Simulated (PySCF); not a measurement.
Intended: C2H7OSi, charge +1, singlet, geometry from GFN2-xTB (a state made from the parent by changing its charge), PySCF with PBE0/6-31G, TDA.

Here is a job for PySCF.
```python
from pyscf import gto, scf, dft, tdscf

mol = gto.Mole()
mol.atom = '''
    C     1.68399275   -0.75627949    0.18662392
    Si   -0.01381638    0.00313002   -0.00052873
    C    -1.71508915   -0.72275243    0.29665424
    O     0.12122389    1.49745351   -0.49249098
    H     1.86753765   -1.08765356    1.20863016
    H     1.80838456   -1.62955485   -0.45361907
    H     2.45673801   -0.03061478   -0.07744533
    H    -2.32074442   -0.70398800   -0.61195803
    H    -2.26136387   -0.16000297    1.05668296
    H    -1.67002799   -1.75793249    0.63252440
    H    -0.47030742    2.22048985   -0.70715399
'''
mol.basis = '6-31g'
mol.charge = 1
mol.verbose = 4
mol.build()

mf = dft.RKS(mol)
mf.xc = 'pbe0'
mf.max_cycle = 2
mf.kernel()
td = mf.TDA()
td.nstates = 5
td.kernel()
td.analyze()
```

It wrote (shortened):

```

Excitation energies (eV)
[2.60517398 5.46215428 6.28704824 6.44683947 6.82540939]

** Singlet excitation energies and oscillator strengths **
Excited State   1:      2.60517 eV    475.92 nm  f=0.0019
      20 -> 21        0.70562
Excited State   2:      5.46215 eV    226.99 nm  f=0.0785
      19 -> 21       -0.40688
      20 -> 22       -0.49874
      20 -> 23        0.26165
Excited State   3:      6.28705 eV    197.21 nm  f=0.0793
      19 -> 21        0.34081
      20 -> 22       -0.48080
      20 -> 23       -0.34323
Excited State   4:      6.44684 eV    192.32 nm  f=0.0004
      18 -> 21        0.69363
Excited State   5:      6.82541 eV    181.65 nm  f=0.0032
      17 -> 21       -0.54620
      18 -> 21        0.11368
      19 -> 22        0.42559

** Transition electric dipole moments (AU) **
state          X           Y           Z        Dip. S.      Osc.
  1        -0.0058     -0.0528     -0.1621      0.0291      0.0019
  2        -0.6280      0.4233     -0.1157      0.5869      0.0785
  3        -0.3697     -0.5807      0.2025      0.5148      0.0793
  4        -0.0018     -0.0165     -0.0505      0.0028      0.0004
  5         0.0047      0.0426      0.1307      0.0189      0.0032

** Transition velocity dipole moments (imaginary part, AU) **
state          X           Y           Z        Dip. S.      Osc.
  1        -0.0025     -0.0227     -0.0696      0.0054      0.0373
  2        -0.1183     -0.0667      0.0260      0.0191      0.0635
  3        -0.0343      0.0188     -0.0049      0.0016      0.0045
  4        -0.0010     -0.0088     -0.0271      0.0008      0.0023
  5         0.0002      0.0021      0.0064      0.0000      0.0001

** Transition magnetic dipole moments (imaginary part, AU) **
state          X           Y           Z
  1         0.7099     -0.8357      0.2472
  2        -0.0150     -0.1375     -0.4217
  3         0.0139      0.1275      0.3910
  4         0.4214      0.7359     -0.2549
  5        -0.7268     -0.0782      0.0514
```

Problem. Why isn't this the intended calculation, and what should change?

Solution. The response ran on an unconverged SCF. The run doesn't converge: `WARN: Ground state SCF is not converged`. Mend: converge the SCF first.
```diff
 mf.xc = 'pbe0'
-mf.max_cycle = 2
 mf.kernel()
```
The mended run converges to -444.51527 Eh.
